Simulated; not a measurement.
Values are calculated unless marked as measured or tabulated.
Species: Fr72+. Configuration: [He] 2s2 2p5 3s2 3p3 4s1 (not the ground configuration).

Level of theory: scalar-relativistic Kohn-Sham, PBEsol, spin-unpolarised, spherical densities, point nucleus (a radial shooting solver on a logarithmic mesh with Libxc functionals).

Energy parts (hartree):
total: -17098.9564
kinetic: 20586.4464
electron-nucleus: -38835.1457
Hartree: 1329.9613
exchange-correlation: -180.2184

Orbitals (lengths in bohr, moments of r in powers of bohr; r(90%) holds 90 % of the orbital's charge):
orbital  occ.  eigenvalue (hartree)  r(90%)
1s          2             -3978.939  0.0272
2s          2             -919.4801  0.0954
2p          5             -815.6762  0.0915
3s          2             -368.8241   0.217
3p          3             -338.6492   0.220
4s          1             -195.2133   0.393

The highest occupied level is 4s at -5312.0 eV. The density falls to 0.001 e/bohr^3 at r = 0.65 bohr.

Timing: the run behind this took 0.07 s on one thread (processor not recorded).
